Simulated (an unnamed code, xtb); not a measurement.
System: OsO₂ (charge 0, triplet). The spin state was set by rule; other spins were not relaxed. SMILES: [Os](=[O])=[O]

Atoms: Os1, O2, O3. Bonds: Os1-O2, Os1-O3.

Optimised bond lengths (Å) and angles (degrees) at several levels: GFN-FF with xtb; GFN1-xTB with xtb; GFN2-xTB with xtb; HF/def2-TZVP with the unnamed code; wB97X-V/def2-TZVP with the unnamed code. The HF and wB97X-V runs are unrestricted. The HF solution is heavily spin-contaminated (⟨S²⟩ = 3.65, against 2 for a pure triplet and 2.00 with wB97X-V), so its geometry is not that of a clean triplet state.

| coordinate | GFN-FF | GFN1-xTB | GFN2-xTB | HF/def2-TZVP | wB97X-V/def2-TZVP |
|---|---|---|---|---|---|
| Os1-O2 | 1.784 | 1.628 | 1.590 | 1.876 | 1.680 |
| O2-Os1-O3 | 147.9 | 161.8 | 161.7 | 180.0 | 133.4 |
